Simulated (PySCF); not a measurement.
## Diatomics of I with the halogens

CCSD(T) with double-zeta basis sets in PySCF, for the lowest determinant that a PBE0 search found; no spin–orbit coupling. De refers to high-spin ground-configuration atoms.

```json
{"M": "F", "basis": "def2-SVP", "reference, frozen orbitals": "RHF, 5", "state (unpaired electrons)": "singlet (closed shell)", "Re (Å)": "1.961", "ωe (cm⁻¹)": "598", "De (eV)": "2.25"}
{"M": "Cl", "basis": "def2-SVP", "reference, frozen orbitals": "RHF, 9", "state (unpaired electrons)": "singlet (closed shell)", "Re (Å)": "2.393", "ωe (cm⁻¹)": "357", "De (eV)": "1.74"}
{"M": "Br", "basis": "def2-SVP", "reference, frozen orbitals": "RHF, 13", "state (unpaired electrons)": "singlet (closed shell)", "Re (Å)": "2.534", "ωe (cm⁻¹)": "252", "De (eV)": "1.65"}
{"M": "At", "basis": "cc-pVDZ-PP", "reference, frozen orbitals": "RHF, 8", "state (unpaired electrons)": "singlet (closed shell)", "Re (Å)": "2.838", "ωe (cm⁻¹)": "173", "De (eV)": "1.40"}
```

Task: By what factor does the bond length vary along the series?

Result: At CCSD(T) it runs from 1.961 Å (IF) to 2.838 Å (AtI), a factor of 1.45.

The rows differ in basis set, which adds steps of its own.

Down a group the atoms grow and get heavier, so bonds lengthen and wavenumbers fall; this series shows no clear exception.

Correlated steps freeze the inner cores (5 to 13 orbitals); shallow outer-core shells are correlated. Correlated levels converge slowly with the basis: in double zeta they bind strong bonds too weakly, by up to about 1 eV, and carry superposition errors of some tenths. Spin–orbit coupling is left out, which matters for elements this heavy, above all for dissociation energies. Where the molecule has an RHF reference, its open-shell atoms are computed with UHF.
